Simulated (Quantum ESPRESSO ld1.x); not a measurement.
The californium ion Cf43+, 55 electrons, occupied as [Kr] 4d10 4f9. Method: scalar-relativistic Kohn-Sham, revPBE, spin-unpolarised, spherical densities, point nucleus; computed with ld1.x of Quantum ESPRESSO 7.5.

Normalised radial functions P(r) = r R(r), r in bohr:

| r | 3d | 5s | 5p |
|---|---|---|---|
| 0.000582 | 0.0000 | 0.1635 | 0.0039 |
| 0.0008545 | 0.0001 | 0.2063 | 0.0072 |
| 0.001265 | 0.0003 | 0.2570 | 0.0133 |
| 0.001857 | 0.0007 | 0.3101 | 0.0243 |
| 0.002726 | 0.0020 | 0.3586 | 0.0440 |
| 0.004002 | 0.0054 | 0.3868 | 0.0785 |
| 0.005923 | 0.0148 | 0.3671 | 0.1385 |
| 0.008695 | 0.0394 | 0.2639 | 0.2317 |
| 0.01277 | 0.1017 | 0.0473 | 0.3620 |
| 0.01874 | 0.2505 | -0.2644 | 0.5036 |
| 0.02752 | 0.5720 | -0.5352 | 0.5668 |
| 0.04072 | 1.1824 | -0.4805 | 0.3801 |
| 0.05979 | 2.0399 | 0.0958 | -0.1545 |
| 0.08778 | 2.7864 | 0.7544 | -0.7217 |
| 0.1289 | 2.7405 | 0.4130 | -0.4914 |
| 0.1907 | 1.6764 | -0.8797 | 0.6950 |
| 0.28 | 0.5426 | -0.6813 | 0.8802 |
| 0.4111 | 0.0716 | 1.2575 | -0.8610 |
| 0.6035 | 0.0026 | 1.5443 | -1.6287 |
| 0.8932 | 0.0000 | 0.3849 | -0.5494 |
| 1.311 | 0.0000 | 0.0177 | -0.0361 |

3d: eigenvalue -5986.9 eV, 0 radial nodes, <r> = 0.127 bohr, 90 % of the charge inside 0.196 bohr. 5s (empty): eigenvalue -1757.5 eV, 4 radial nodes at r = 0.0136, 0.0569, 0.147, 0.323 bohr, <r> = 0.513 bohr, 90 % of the charge inside 0.713 bohr. 5p (empty): eigenvalue -1571.2 eV, 3 radial nodes at r = 0.0545, 0.154, 0.348 bohr, <r> = 0.552 bohr, 90 % of the charge inside 0.769 bohr.

Timing: the run behind this took 0.86 s on one thread of Intel Xeon at 2.6 GHz. The host was shared with other jobs.
